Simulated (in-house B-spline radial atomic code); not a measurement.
Radial electron density of Ra7+, [Xe] 4f14 5d10 6s2 (6p1/2)1. Computed with an all-electron radial atomic-structure program (B-spline basis): Dirac-Hartree-Fock, average of the jj configuration, Fermi nucleus of rms radius 5.7211 fm.

Columns: r (bohr), 4πr²n(r) (electrons per bohr), bar.

```
 0.00035    3.939 #
0.000435    5.471 #
 0.00054    7.538 ##
0.000671    10.33 ###
0.000833    14.05 ####
 0.00103    18.84 #####
 0.00129    25.47 #######
  0.0016    33.61 #########
 0.00198    43.62 ############
 0.00246    55.95 ###############
 0.00306    70.38 ###################
 0.00379    85.96 #######################
 0.00471    102.1 ###########################
 0.00585    116.8 ###############################
 0.00727    127.9 ##################################
 0.00902    133.1 ###################################
  0.0112    131.7 ###################################
  0.0139    125.1 #################################
  0.0173    118.3 ###############################
  0.0215    118.6 ###############################
  0.0266    130.3 ##################################
  0.0331    150.7 ########################################
  0.0411    166.7 ############################################
   0.051    164.9 ############################################
  0.0634    146.9 #######################################
  0.0787    134.8 ####################################
  0.0977    145.6 ######################################
   0.121    161.4 ###########################################
   0.151    146.7 #######################################
   0.187      110 #############################
   0.232    96.55 #########################
   0.289    111.3 #############################
   0.358    106.7 ############################
   0.445    71.62 ###################
   0.552    42.78 ###########
   0.686    33.94 #########
   0.852    28.56 ########
    1.06     18.7 #####
    1.31    10.09 ###
    1.63     4.78 #
    2.03    1.859 
    2.52   0.4836 
    3.12  0.06972 
    3.88 0.004339 
    4.82 0.0001018 
    5.98 7.288e-07
```

On this grid the curve has 4 maxima, near 0.00902, 0.0411, 0.121, 0.289 bohr.

The 6s1/2 radial function P(r) = rR(r), positive near the nucleus, with its small component Q(r) (sign convention: Q ≈ (P' + κP/r)/2c):

| r (bohr) | P | Q |
| --- | --- | --- |
| 0.000227 | 0.01956 | -0.00628 |
| 0.00035 | 0.02718 | -0.009356 |
| 0.00054 | 0.03735 | -0.01336 |
| 0.000833 | 0.05061 | -0.01859 |
| 0.00129 | 0.06744 | -0.0254 |
| 0.00198 | 0.08679 | -0.03372 |
| 0.00306 | 0.1069 | -0.04356 |
| 0.00471 | 0.1212 | -0.05356 |
| 0.00727 | 0.118 | -0.06109 |
| 0.0112 | 0.07933 | -0.06105 |
| 0.0173 | -0.009609 | -0.04701 |
| 0.0266 | -0.1284 | -0.01641 |
| 0.0411 | -0.1851 | 0.02078 |
| 0.0634 | -0.04202 | 0.03526 |
| 0.0977 | 0.2247 | 0.00775 |
| 0.151 | 0.1488 | -0.02421 |
| 0.232 | -0.3119 | -0.00716 |
| 0.358 | -0.1336 | 0.01749 |
| 0.552 | 0.5346 | 0.0004333 |
| 0.852 | 0.01886 | -0.01112 |
| 1.31 | -0.9197 | -0.000152 |
| 2.03 | -0.6792 | 0.003998 |
| 3.12 | -0.1255 | 0.0009907 |
| 4.82 | -0.003706 | 3.299e-05 |

Cost: the run behind this took 1.7 s (wall time) on one thread (processor not recorded).
